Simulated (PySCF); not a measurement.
Level of theory: PySCF 2.14.0 with B3LYP-D3(BJ)/def2-TZVP // PBE0-D3(BJ)/def2-SVP. Gas-phase values, no solvent. One relaxed conformer stands for a flexible species; it need not be the lowest. B3LYP has the VWN-RPA correlation part, as in Gaussian. Excitations are Tamm–Dancoff values on a coarser integration grid. The basis has no diffuse functions, so Rydberg states are missing or too high.

Reference species: [Al(CH3)3(NH3)] (neutral, multiplicity 1).

```
Quantity               Result
-------------------  --------
HOMO–LUMO gap         6.07 eV
HOMO                 -6.56 eV
S1 excitation (TDA)   5.27 eV
```

Changed species: [Al(CH3)3(H2S)] (adduct with H2S; the reference has adduct with NH3).

Question: What does the change do to the HOMO–LUMO gap, HOMO and S1 excitation (TDA)?

Answer: the HOMO–LUMO gap increases by 0.08 eV, to 6.15 eV; the HOMO drops by 0.33 eV, to -6.89 eV; the S1 excitation (TDA) rises by 0.05 eV, to 5.32 eV.
